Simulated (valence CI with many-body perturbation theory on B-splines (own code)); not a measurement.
# Lv103+: what each term of the Hamiltonian does

Calculated by configuration interaction combined with many-body perturbation theory (CI+MBPT): three valence electrons over a frozen Dirac-Fock core [Ne], radial functions for each j: 11 s, 11 p, 9 d, 7 f, 5 g, 2 h, 1 i, with the one-electron correlation potential Σ1 (screened to all orders), the two-electron term Σ2, the three-electron term Σ3, Breit, model QED; selected single and double excitations, second order for the rest (own B-spline code, finite nucleus).

The last digits are not significant, and no measured levels were compared; by estimate large intervals hold to a few tenths of a per cent, small ones and those within an open d or f shell to about a per cent. The start configuration was taken from a lighter ion of the sequence.

Each rung adds one term. CI alone is the Dirac-Coulomb CI over the frozen core; QED comes last and gives the full result, which names the levels. Energies are above (3s^2 3p1/2) J=1/2 on the same rung, in × 10³ cm⁻¹.

Levels are named by their leading jj configuration (3d3/2^4 stands for four electrons in 3d with j = 3/2), which in mixed levels can hold well under half, so a name can repeat and another be missing. Letters in brackets count levels of one name in rising energy.

| Level | CI alone | Σ1 | Σ2 | Σ3 | Breit | QED | Full |
| --- | --- | --- | --- | --- | --- | --- | --- |
| (3s 3p1/2^2) J=1/2 | 2605.0 | -4.82 | -1.83 | +0.31 | +218.90 | -166.09 | 2651.5 |
| (3s^2 3p3/2) J=3/2 | 30347 | +7.32 | +3.41 | -0.11 | -329.41 | -9.31 | 30019 |
| (3s 3p1/2 3p3/2) J=3/2 [a] | 32458 | +2.56 | +5.22 | +0.37 | -125.62 | -171.79 | 32169 |
| (3s 3p1/2 3p3/2) J=5/2 | 32761 | +2.55 | +3.01 | +0.22 | -156.52 | -173.26 | 32437 |
| (3s 3p1/2 3p3/2) J=3/2 [b] | 32999 | +2.74 | +1.88 | +0.03 | -185.24 | -145.87 | 32673 |
| (3s 3p1/2 3p3/2) J=1/2 | 33170 | +2.56 | -1.45 | +0.01 | -125.20 | -173.49 | 32873 |
| (3s^2 3d3/2) J=3/2 | 33836 | +3.37 | -4.40 | -0.70 | -282.51 | -101.83 | 33450 |
| (3s 3p1/2 3d3/2) J=3/2 [a] | 35459 | -1.44 | +3.12 | 0.00 | -91.07 | -245.87 | 35123 |
| (3p1/2^2 3p3/2) J=3/2 | 35692 | -1.79 | -0.93 | +0.04 | +6.56 | -302.52 | 35393 |
| (3s 3p1/2 3d3/2) J=5/2 | 35827 | -1.21 | +1.30 | -0.44 | -154.28 | -236.49 | 35436 |
| (3s 3p1/2 3d3/2) J=1/2 | 36254 | -1.20 | -3.93 | -0.71 | -114.26 | -236.51 | 35898 |
| (3s 3p1/2 3d3/2) J=3/2 [b] | 36440 | -1.37 | -5.64 | -0.83 | -80.21 | -261.65 | 36090 |
| (3p1/2^2 3d3/2) J=3/2 | 38667 | -5.97 | -2.97 | -0.45 | +98.81 | -400.33 | 38356 |
| (3s^2 3d5/2) J=5/2 | 38918 | +7.61 | -0.61 | -0.79 | -420.26 | -62.40 | 38441 |
| (3s 3p1/2 3d5/2) J=5/2 [a] | 41069 | +2.82 | +0.70 | -0.71 | -209.02 | -226.51 | 40636 |
| (3s 3p1/2 3d5/2) J=7/2 | 41347 | +2.82 | -1.02 | -0.65 | -251.42 | -226.54 | 40870 |
| (3s 3p1/2 3d5/2) J=5/2 [b] | 41487 | +2.82 | -0.74 | -1.24 | -227.21 | -226.66 | 41034 |
| (3s 3p1/2 3d5/2) J=3/2 | 41497 | +2.80 | -2.01 | -0.73 | -204.50 | -227.18 | 41066 |
| (3p1/2^2 3d5/2) J=5/2 | 44210 | -1.95 | -5.25 | -0.73 | -0.77 | -390.88 | 43810 |

The middle columns are the shifts that each term adds.

How does the ionisation energy move along the ladder, and which term matters most?

CI alone 21753, + Σ1 21755, + Σ2 21756, + Σ3 21755, + Breit 21693, + QED 21684 eV. The largest step is Breit, -63 eV.

Timing: the run behind this took 1.8 min of wall time on one thread of Intel Xeon at 2.6 GHz (Ice Lake). The host was shared, so the time is rough.
